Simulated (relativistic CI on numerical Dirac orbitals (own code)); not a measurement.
## Slater and spin-orbit integrals, Am47+

Method of calculation: Dirac-Coulomb-Breit CI, orbitals from a KLI potential per configuration, QED by a radiative potential, unscaled Slater integrals (own radial code, finite nucleus).

Slater integrals F^k, G^k are unscaled and averaged over j, outside the closed core [Ar] 3d10; ζ comes from projecting the Hamiltonian with its Breit term on Σ l·s of the shell.

- 4s2 4p6 4d10 4f2: F^2(4f,4f) = 373930, F^4(4f,4f) = 245480, F^6(4f,4f) = 180100, ζ(4f) = 41520 cm⁻¹; <r>(4f) = 0.2851, <r^2>(4f) = 0.09219 (bohr units).
- 4s2 4p6 4d9 4f3: ζ(4d) = 199690, F^2(4f,4f) = 373380, F^4(4f,4f) = 245090, F^6(4f,4f) = 179810, F^2(4d,4f) = 327280, F^4(4d,4f) = 212330, G^1(4d,4f) = 327390, G^3(4d,4f) = 228210, G^5(4d,4f) = 168410, ζ(4f) = 41238 cm⁻¹; <r>(4d) = 0.3079, <r^2>(4d) = 0.1086, <r>(4f) = 0.2855, <r^2>(4f) = 0.09243 (bohr units).
- 4s2 4p5 4d10 4f3: ζ(4p) = 1.7313e+06, F^2(4f,4f) = 373340, F^4(4f,4f) = 245060, F^6(4f,4f) = 179790, F^2(4p,4f) = 333170, G^2(4p,4f) = 260740, G^4(4p,4f) = 192170, ζ(4f) = 41122 cm⁻¹; <r>(4p) = 0.3043, <r^2>(4p) = 0.1053, <r>(4f) = 0.2855, <r^2>(4f) = 0.09245 (bohr units).

Averages of the first 10 configurations, taken without configuration mixing, which lowers the lowest level and can move excited configurations by several eV; other configurations of the list can lie among them:

```json
{"Configuration": "4s2 4p6 4d10 4f2", "Parity": "even", "States": "91", "Average energy above the lowest level (eV)": "25.1"}
{"Configuration": "4s2 4p6 4d9 4f3", "Parity": "odd", "States": "3640", "Average energy above the lowest level (eV)": "378.9"}
{"Configuration": "4s2 4p5 4d10 4f3", "Parity": "even", "States": "2184", "Average energy above the lowest level (eV)": "801.8"}
{"Configuration": "4s2 4p6 4d10 4f 5s", "Parity": "odd", "States": "28", "Average energy above the lowest level (eV)": "491.4"}
{"Configuration": "4s2 4p6 4d10 4f 5p", "Parity": "even", "States": "84", "Average energy above the lowest level (eV)": "656.3"}
{"Configuration": "4s2 4p6 4d10 5s2", "Parity": "even", "States": "1", "Average energy above the lowest level (eV)": "974.7"}
{"Configuration": "4s 4p6 4d10 4f3", "Parity": "odd", "States": "728", "Average energy above the lowest level (eV)": "1193.7"}
{"Configuration": "4s2 4p6 4d10 4f 5d", "Parity": "odd", "States": "140", "Average energy above the lowest level (eV)": "836.4"}
{"Configuration": "4s2 4p6 4d9 4f2 5s", "Parity": "even", "States": "1820", "Average energy above the lowest level (eV)": "841.0"}
{"Configuration": "4s2 4p6 4d10 5s 5p", "Parity": "odd", "States": "12", "Average energy above the lowest level (eV)": "1135.3"}
```

Run time: the run behind this took 2.6 s of wall time on one thread (processor not recorded).
